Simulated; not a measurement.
Program: an electronic-structure code. Geometries: PBE0-D4/def2-TZVP. ΔE: electronic, gas phase. CCSD(T)/CBS is the MP2 limit (def2-TZVPP, def2-QZVPP) plus CCSD(T) − MP2 in def2-TZVPP, frozen cores. This one scheme is used for every species. Functionals use def2-TZVPP. HSE06 is defined as in plane-wave codes. def2 core potentials past Kr. For In outer-core shells are correlated without core-valence functions, which leaves a few kJ/mol of doubt a bond. One conformer a species, not always the lowest.

Reaction (cleavage of the In–Si bond): `[SiH3][SiH2][InH2]` + `N=C=O` → `O=C=[N][InH2]` + `[SiH3][SiH3]`

(1) Is it downhill or uphill in electronic energy at CCSD(T)/CBS, and by how much? (Best estimate.)

(2) What do these levels give: r2SCAN-D4, r2SCANh, HSE06, RPA@PBE/def2-TZVPP, SCS-MP2/def2-QZVPP, MP2/CBS(def2)? (Best estimate.)

(3) What do rigid-rotor, harmonic-oscillator terms from PBE0-D4/def2-TZVP frequencies (298.15 K, 1 bar) make of the CCSD(T)/CBS value? (An estimate is asked.)

Largest T1 diagnostic among the species: 0.018.

## Answers

(1) The program gave: Downhill: ΔE = -46.3 kJ/mol.

(2) The program gave: r2SCAN-D4 -37.1, r2SCANh -38.0, HSE06 -31.2, RPA@PBE/def2-TZVPP -48.1, SCS-MP2/def2-QZVPP -55.6, MP2/CBS(def2) -49.2 kJ/mol.

(3) Computed: ΔZPE = -2.3 kJ/mol, ΔH = -50.2 kJ/mol, ΔS = -17 J/(mol·K), ΔG = -45.1 kJ/mol. Modes under 50 cm⁻¹ make the entropy rough.

From BLYP to BHLYP (50 % exact exchange), in def2-TZVPP and without D4, ΔE moves by −10.7 kJ/mol. Leaving LDA and LC-ωPBE aside and taking each functional with its dispersion term where it has one, the values, not all of them listed here, spread over 23.6 kJ/mol, from B2PLYP to PBE-D4. LDA lies +5.7 kJ/mol from PBE without D4.

Wall times of runs on species here (4 to 10 atoms): PBE-D4/def2-TZVPP single point (4 runs), 0.7 to 3.7 s each on 2 to 4 threads; r2SCAN-D4/def2-TZVPP single point (4 runs), 1.2 to 7.5 s each on 2 to 4 threads; MP2/def2-QZVPP single point (3 runs), 3.8 to 26 s each on 2 to 4 threads; CCSD(T)/def2-QZVPP single point, 28 s on 2 threads. They ran on Arm Neoverse V2 or Intel Xeon 6975P-C (where recorded). Some hosts were shared, so the times are rough. The program was a development build.
